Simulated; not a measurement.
Kinetic energies: the exact non-interacting value of the Kohn-Sham orbitals and orbital-free approximations, as 100 (|E| - |E exact|)/|E exact|, negative where the magnitude is too small. Species: Lu2+ [Xe] 4f14 6s1; Re [Xe] 4f14 5d5 6s2. Method: non-relativistic Kohn-Sham, exchange-only B88, spin-polarised, spherical densities, point nucleus; computed with a radial shooting solver on a logarithmic mesh with Libxc functionals. Every spin shell is full or empty, so the densities are truly spherical. Functionals are evaluated on that one density, not self-consistently.

functional,Lu2+,Re
exact (hartree),13851.9,15785.0
Thomas-Fermi,-4.86,-4.75
von Weizsacker,-63.10,-63.80
TF + vW,+32.04,+31.46
TF + vW/9,-0.76,-0.73
TF + vW/5,+2.52,+2.49
LC94,-0.05,-0.02
APBEK,-0.01,+0.01
revAPBEK,+0.13,+0.16
Perdew 92,-0.75,-0.72
Pearson,-0.93,-0.89
LKT,+16.61,+16.28
DePristo-Kress,-0.25,-0.23
Ernzerhof,-0.54,-0.51

Run times: of two timed runs behind this, the shorter took 0.41 s of wall time and the longer 0.42 s, on one thread (processor not recorded).
